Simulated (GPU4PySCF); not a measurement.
From computed data to an observable: oscillator strength and radiative lifetime

Cu(hfac)(CO) (C6HCuF6O3), SMILES [O+]#[C-]->[Cu]1[O]C(C(F)(F)F)=CC(=[O]->1)C(F)(F)F, multiplicity 1.

Geometry optimised at B3LYP-D3(BJ)/def2-TZVP. The multiplicity is an assumed one; other spin states were not compared. The isomer is the one that the SMILES or the coordinates give; other isomers of the formula were not compared. Other conformers were not sampled.

TDDFT-M06-2X/def2-SVPD run with GPU4PySCF puts the first singlet state with f over 0.02 at 4.61 eV (vertical), with the transition dipole (1.414, 0.322, 0.244) in atomic units.

Question: Find the oscillator strength, the wavelength and the radiative lifetime that this transition would have in vacuum if emission retraced absorption.

Answer: 
|μ|² = 2.1626 au, so |μ| = 3.74 D. ΔE = 4.61/27.211 = 0.1694 hartree. f = (2/3) ΔE |μ|² = 0.244 (the program prints 0.244).
λ = 1239.84/4.61 = 269 nm; ν = 37182 cm⁻¹.
Einstein's coefficient A = 0.6670 ν² f s⁻¹ (ν in cm⁻¹) = 2.3e8 s⁻¹, so τ = 1/A = 4.4 ns. This state is S3; the lower singlets have f = 0.000, 0.000. The figure is the radiative limit of this one transition; relaxation, internal conversion, crossing to triplets and a medium change what is measured.
